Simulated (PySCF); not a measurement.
FOS, charge -1, singlet, at a GFN2-xTB geometry (a state made from the parent by changing its charge) (in this run its highest filled SCF level lies above zero, so its values depend strongly on the basis, on diffuse functions most of all). Base run: PySCF with PBE/cc-pVDZ.

Here is a job for PySCF.
```python
from pyscf import gto, scf, dft

mol = gto.M(
    atom='''
O    -1.27463780   -0.53638971    0.03060707
S    -0.16339039    0.49202340    0.00116830
F     1.42348318   -0.39791743   -0.02928327
''',
    basis='cc-pvdz',
    charge=-1,
    verbose=4,
)

mf = dft.RKS(mol)
mf.xc = 'pbe'
mf.kernel()
mf.analyze()
```

Variants of this job, named by their change:

| change | E (Eh) | HOMO (eV) | HOMO-LUMO gap (eV) | core-seconds (rough) |
|---|---|---|---|---|
| base | -572.89346 | 3.61 | 1.69 | 2 |
| functional = hf | -571.76703 | -1.83 | 11.88 | 0.4 |
| functional = b97m_v | -573.06727 | 3.08 | 2.26 | 20 |
| functional = tpss | -573.26913 | 3.41 | 1.94 | 4 |
| functional = b3lyp | -573.24171 | 2.29 | 3.73 | 2 |
| functional = camb3lyp | -573.18819 | 0.61 | 6.87 | 4 |
| functional = x3lyp | -573.14136 | 2.24 | 3.90 | 2 |
| functional = tpssh | -573.24132 | 2.77 | 2.92 | 2 |
| functional = mn15 | -572.94098 | 1.18 | 5.82 | 2 |
| functional = pw6b95 | -573.73291 | 1.85 | 4.44 | 2 |
| functional = bp86 | -573.27664 | 3.47 | 1.70 | 2 |
| functional = pbe0; dispersion = d3zero | -572.91654 | 1.95 | 4.20 | 2 |
| functional = pbe0; dispersion = d3bjm | -572.91806 | 1.95 | 4.20 | 2 |

Total energies compare only within one method and basis.
